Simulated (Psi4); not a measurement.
thiooxirane (C$_{2}$H$_{4}$S), singlet, geometry from GFN2-xTB.

Input for Psi4:
```
memory 2 GB

molecule mol {
0 1
C     0.011731   -0.727088   -0.798507
S     0.002623   -0.013849    0.853379
C    -0.016566    0.752614   -0.774407
H    -0.888815   -1.259810   -1.072144
H     0.930506   -1.224936   -1.077171
H     0.882335    1.294024   -1.036144
H    -0.936987    1.259150   -1.031117
}

set {
  basis cc-pvqz
  reference rks
}

energy('pbe0')
print_variables()
```

### Question
What does this run give for the nuclear repulsion energy, dipole moment, number of basis functions, total energy?

### Answer

- nuclear repulsion energy: 101.9243 Eh
- dipole moment: 1.89 D
- number of basis functions: 289
- total energy: -476.605243 Ha
